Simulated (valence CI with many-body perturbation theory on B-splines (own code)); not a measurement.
## Hyperfine factors and g values of Og⁸⁷⁺

Computed by valence CI with perturbative core correlation (CI+MBPT): three valence electrons over a frozen Dirac-Fock core [Ar] 3d10, radial functions for each j: 11 s, 11 p, 9 d, 7 f, 5 g, 2 h, 1 i, with the one-electron correlation potential Σ1, the two-electron term Σ2, the three-electron term Σ3, Breit, model QED; selected CI, second order for the rest (own B-spline code, finite nucleus).

No measured spectrum was set against this ion. As an estimate, large intervals hold to a few tenths of a per cent, small ones and those within an open d or f shell to about a per cent. The list stops below the first excitations out of the core. The start configuration was taken from a lighter ion of the sequence.

A/g_I is the dipole constant over the nuclear g factor μ/I (μ in nuclear magnetons, uniformly magnetised nucleus), B/Q the quadrupole constant per barn. Both hold the static response of the core; the bare values leave it out. Large factors of s and p1/2 electrons are usually good to 5 to 10 %; those of open d and f shells near neutrality can be off by tens of per cent, and small factors of p3/2, d and f electrons come from cancelling terms and can be off by a factor of two or in sign, in half-filled shells by more. B is blank for J = 1/2, where it vanishes, and for nearly pure S terms. Energies count from the lowest level.

Levels are named by their leading jj configuration (3d3/2^4 stands for four electrons in 3d with j = 3/2), which in mixed levels can hold well under half, so a name can repeat and another be missing. Letters in brackets count levels of one name in rising energy.

```tsv
Level	E (eV)	g	A/g_I (MHz)	A/g_I bare	B/Q (MHz/b)	B/Q bare
(4s^2 4p1/2) J=1/2	0.0	0.640	1.62e+07	1.58e+07		
(4s 4p1/2^2) J=1/2	222.4	2.005	3.31e+07	3.23e+07		
(4s^2 4p3/2) J=3/2	1330.5	1.317	373000	358000	952000	932000
(4s 4p1/2 4p3/2) J=3/2 [a]	1524.0	1.600	5320000	5180000	791000	775000
(4s 4p1/2 4p3/2) J=5/2	1541.4	1.317	1.01e+07	9830000	877000	858000
(4s 4p1/2 4p3/2) J=3/2 [b]	1561.8	1.023	1970000	1910000	410000	401000
(4s 4p1/2 4p3/2) J=1/2	1564.9	1.309	-1.58e+07	-1.54e+07		
(4s^2 4d3/2) J=3/2	1663.7	0.791	172000	173000	191000	188000
(4p1/2^2 4p3/2) J=3/2	1784.1	1.304	513000	488000	904000	885000
(4s 4p1/2 4d3/2) J=3/2 [a]	1840.4	0.513	-1840000	-1800000	172000	169000
(4s 4p1/2 4d3/2) J=5/2	1858.1	1.000	9960000	9730000	146000	145000
(4s 4p1/2 4d3/2) J=1/2	1882.9	0.425	-1.61e+07	-1.57e+07		
(4s^2 4d5/2) J=5/2	1884.1	1.185	101000	100000	164000	159000
(4s 4p1/2 4d3/2) J=3/2 [b]	1888.1	1.217	8550000	8350000	114000	112000
(4s 4p1/2 4d5/2) J=5/2 [a]	2079.1	1.344	2430000	2380000	155000	150000
(4s 4p1/2 4d5/2) J=7/2	2093.9	1.222	7050000	6880000	95600	92000
(4p1/2^2 4d3/2) J=3/2	2095.0	0.780	194000	189000	184000	181000
(4s 4p1/2 4d5/2) J=5/2 [b]	2104.5	1.034	555000	547000	151000	147000
(4s 4p1/2 4d5/2) J=3/2	2107.0	1.122	-9660000	-9420000	83400	80900
(4s^2 4f5/2) J=5/2	2212.3	0.843	30200	37700	56700	50000
(4s^2 4f7/2) J=7/2	2285.8	1.129	77100	78000	62600	50600
(4p1/2^2 4d5/2) J=5/2	2331.7	1.182	-21400	-14700	138000	134000
(4s 4p1/2 4f5/2) J=5/2 [a]	2403.8	0.690	-1570000	-1530000	53300	46800
(4s 4p1/2 4f5/2) J=7/2	2419.5	0.982	7030000	6860000	3430	-2110
(4s 4p1/2 4f5/2) J=5/2 [b]	2429.0	1.056	4370000	4270000	77100	71600
(4s 4p1/2 4f5/2) J=3/2	2429.5	0.650	-9790000	-9550000	10800	7460
(4s 4p1/2 4f7/2) J=7/2 [a]	2481.5	1.219	1270000	1240000	50300	38600
(4s 4p1/2 4f7/2) J=9/2	2497.1	1.171	5500000	5370000	-11900	-22400
(4s 4p1/2 4f7/2) J=7/2 [b]	2501.9	1.045	389000	385000	92800	81900
(4s 4p1/2 4f7/2) J=5/2	2504.9	1.068	-6840000	-6670000	17900	9450
(4p1/2^2 4f5/2) J=5/2	2655.5	0.841	49300	51700	28600	22400
(4p1/2^2 4f7/2) J=7/2	2733.7	1.129	18100	25000	22900	11600
(4s 4p3/2^2) J=5/2	2863.5	1.444	6950000	6770000	83200	81500
(4s 4p3/2^2) J=1/2	2894.8	1.963	3.32e+07	3.24e+07		
(4s 4p3/2^2) J=3/2	2899.5	1.186	-6160000	-6030000	-64800	-63600
(4p1/2 4p3/2^2) J=3/2	3104.0	1.447	-2640000	-2590000	18900	18500
(4p1/2 4p3/2^2) J=5/2	3106.8	1.179	3690000	3590000	15000	14800
(4p1/2 4p3/2^2) J=1/2	3122.5	0.647	1.62e+07	1.59e+07		
(4s 4p3/2 4d3/2) J=3/2 [a]	3188.2	1.252	2910000	2840000	10300	9290
(4s 4p3/2 4d3/2) J=1/2 [a]	3188.9	2.172	1.49e+07	1.45e+07
```

Cost: the calculation behind this took 1.8 min (wall time) on one thread of Arm Neoverse V2. The host was shared with other jobs, which can slow a run.
